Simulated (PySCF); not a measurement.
System: CH₆FO, charge 1, multiplicity 1. It need not be the lowest isomer of its formula. SMILES: C[OH2+].F
Coordinates optimised at B3LYP-D3(BJ)/def2-TZVP (unnamed code):
```
O
H 1 0.9736
H 1 1.0030 2 110.87
C 1 1.5017 2 113.65 3 -129.77
H 4 1.0841 1 104.89 2 -175.39
H 4 1.0843 5 111.50 1 -113.68
H 4 1.0856 5 112.69 6 -128.30
F 3 1.5572 1 172.46 2 -101.29
H 8 0.9348 3 134.36 1 -159.39
```
Charge +1, spin multiplicity 1.

Dispersion corrections to the total energy (kcal/mol) from the dftd3 and dftd4 libraries through PySCF: D3(BJ) without and D4 with the three-body term, each with the damping fitted for the functional named.

```tsv
functional	D3(BJ)	D4
PW6B95	…	-1.13
HF	-18.08	-5.46
PBE0	-1.71	-1.11
LC-wPBE	-1.76	-1.46
B3LYP	…	-2.11
TPSS	…	-1.82
PBE	-2.11	-1.34
```

Problem. Some entries are withheld; supply them.

Solution. 
- PW6B95, D3(BJ): -0.84
- B3LYP, D3(BJ): -3.37
- TPSS, D3(BJ): -2.53
